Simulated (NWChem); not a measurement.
System: C$_{3}$H$_{2}$F$_{2}$O; SMILES FC1=C(F)OC1

Output (shortened):

```
             Northwest Computational Chemistry Package (NWChem) 7.3.0
             --------------------------------------------------------

                             Geometry "geometry" -> ""
                             -------------------------

 Output coordinates in angstroms (scale by  1.889725989 to convert to a.u.)

  No.       Tag          Charge          X              Y              Z
 ---- ---------------- ---------- -------------- -------------- --------------
    1 F                    9.0000     0.90262800     1.78466800     0.00000000
    2 C                    6.0000     0.12502800     0.72448700     0.00000000
    3 C                    6.0000     0.24029700    -0.60560200     0.00000000
    4 F                    9.0000     1.14093100    -1.53663700     0.00000000
    5 O                    8.0000    -1.08398600    -0.92823500     0.00000000
    6 C                    6.0000    -1.36050200     0.50642000     0.00000000
    7 H                    1.0000    -1.91414700     0.78484100     0.90869500
    8 H                    1.0000    -1.91414700     0.78484100    -0.90869500

 Effective nuclear repulsion energy (a.u.)     233.2822491025

  pbe96 is a nonlocal functional; adding pw91lda local functional.

                                 NWChem DFT Module
                                 -----------------

 Summary of "ao basis" -> "ao basis" (spherical)
 ------------------------------------------------------------------------------
       Tag                 Description            Shells   Functions and Types
 ---------------- ------------------------------  ------  ---------------------
 F                          def2-svp                 6       14   3s2p1d
 C                          def2-svp                 6       14   3s2p1d
 O                          def2-svp                 6       14   3s2p1d
 H                          def2-svp                 3        5   2s1p

 in cosmo_initialize ...

 solvent parameters
 solvname_short: unkn
 solvname_long:  unknown
 dielec:       25.0000

          ---------------
          -cosmo- solvent
          ---------------
 Cosmo: York-Karplus, doi: 10.1021/jp992097l
 dielectric constant -eps-     =  25.00
 screen = (eps-1)/(eps    )    =   0.96000
 surface charge correction     = lagrangian

   van der Waals surface
 --------------------------

[...]

                                   COSMO solvation results
                                   -----------------------

                 gas phase energy =      -389.638158362614
                 sol phase energy =      -389.642168036718
 (electrostatic) solvation energy =         0.004009674105 (    2.52 kcal/mol)

                       DFT Final Molecular Orbital Analysis
                       ------------------------------------

 Vector   21  Occ=2.000000D+00  E=-3.159425D-01
              MO Center= -1.1D-01,  7.9D-01, -1.1D-09, r^2= 2.5D+00
   Bfn.  Coefficient  Atom+Function         Bfn.  Coefficient  Atom+Function
  ----- ------------  ---------------      ----- ------------  ---------------
     4      0.383633  1 F  px                74     -0.335388  6 C  px
    18      0.268017  2 C  px                 7     -0.259970  1 F  px
    73     -0.237823  6 C  s                 77     -0.218220  6 C  px
     5     -0.203877  1 F  py                30      0.197229  3 C  s
    31      0.196209  3 C  s                 47      0.160159  4 F  py

 Vector   22  Occ=2.000000D+00  E=-2.912495D-01
              MO Center= -8.9D-01, -4.1D-01,  4.1D-09, r^2= 2.3D+00
   Bfn.  Coefficient  Atom+Function         Bfn.  Coefficient  Atom+Function
  ----- ------------  ---------------      ----- ------------  ---------------
    62      0.448879  5 O  pz                65      0.314172  5 O  pz
    76     -0.250101  6 C  pz                48      0.245251  4 F  pz
    85     -0.228848  7 H  s                 90      0.228848  8 H  s
    34      0.226012  3 C  pz                51     -0.183159  4 F  pz
    37      0.136379  3 C  pz                86     -0.125999  7 H  s

 Vector   23  Occ=2.000000D+00  E=-1.858732D-01
              MO Center= -2.7D-02,  8.1D-02,  1.5D-10, r^2= 2.2D+00
   Bfn.  Coefficient  Atom+Function         Bfn.  Coefficient  Atom+Function
  ----- ------------  ---------------      ----- ------------  ---------------
    20      0.429025  2 C  pz                62     -0.348348  5 O  pz
    34      0.322159  3 C  pz                23      0.289596  2 C  pz
    65     -0.288057  5 O  pz                 6      0.265465  1 F  pz
     9     -0.214619  1 F  pz                48      0.173941  4 F  pz
    37      0.168234  3 C  pz                51     -0.137796  4 F  pz

 Vector   24  Occ=0.000000D+00  E= 1.095964D-02
              MO Center= -5.9D-02, -8.5D-03, -5.0D-10, r^2= 2.5D+00
   Bfn.  Coefficient  Atom+Function         Bfn.  Coefficient  Atom+Function
  ----- ------------  ---------------      ----- ------------  ---------------
    34      0.548228  3 C  pz                37      0.533431  3 C  pz
    20     -0.450179  2 C  pz                23     -0.449427  2 C  pz
    86      0.382899  7 H  s                 91     -0.382899  8 H  s
    79     -0.264699  6 C  pz                48      0.215522  4 F  pz
    62     -0.197780  5 O  pz                51     -0.189908  4 F  pz

 Vector   25  Occ=0.000000D+00  E= 4.355812D-02
              MO Center= -7.1D-01,  3.4D-01, -3.4D-09, r^2= 2.8D+00
   Bfn.  Coefficient  Atom+Function         Bfn.  Coefficient  Atom+Function
  ----- ------------  ---------------      ----- ------------  ---------------
    78      0.749463  6 C  py                59      0.639310  5 O  s
    31      0.494139  3 C  s                 22      0.481826  2 C  py
    21      0.449716  2 C  px                17     -0.441603  2 C  s
    64      0.408431  5 O  py                75      0.351507  6 C  py
     3     -0.349320  1 F  s                 61      0.340830  5 O  py

[...]
```

Level: PBE/def2-SVP, COSMO on the gas-phase geometry. All runs use the structure optimised with PBE0/def2-SVP. COSMO prints the solvation energy as gas minus solution, so a positive value is a stabilisation.

Which NWChem input produces such a log?

One answer among several that fit: the input that was run:
```
start job
memory heap 200 mb stack 900 mb global 1100 mb
geometry units angstroms noautosym nocenter noautoz
  F      0.902628     1.784668     0.000000
  C      0.125028     0.724487     0.000000
  C      0.240297    -0.605602     0.000000
  F      1.140931    -1.536637     0.000000
  O     -1.083986    -0.928235     0.000000
  C     -1.360502     0.506420     0.000000
  H     -1.914147     0.784841     0.908695
  H     -1.914147     0.784841    -0.908695
end
basis spherical
  * library def2-svp
end
dft
  xc xpbe96 cpbe96
  iterations 150
end
cosmo
  dielec 25.0
end
task dft energy
```
